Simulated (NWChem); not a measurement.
```csv
,SMILES,formula,geometry optimised at
A,[O]=[Al],"AlO, doublet","PBE0/def2-SVP, spin-unrestricted"
B,F[C](F)F,"CF3, doublet","PBE0/def2-SVP, spin-unrestricted"
C,[B](F)B(F)F,"B2F3, doublet","PBE0/def2-SVP, spin-unrestricted"
D,C=[C]F,"C2H2F, doublet","PBE0/def2-SVP, spin-unrestricted"
```

Question: Rank by dipole moment, lowest first, as NWChem gives it at PBE/6-31G*. Flexible species stand in one conformer each, which need not be the lowest.

Answer: B (0.04 D), D (0.66 D), C (1.07 D), A (3.43 D)
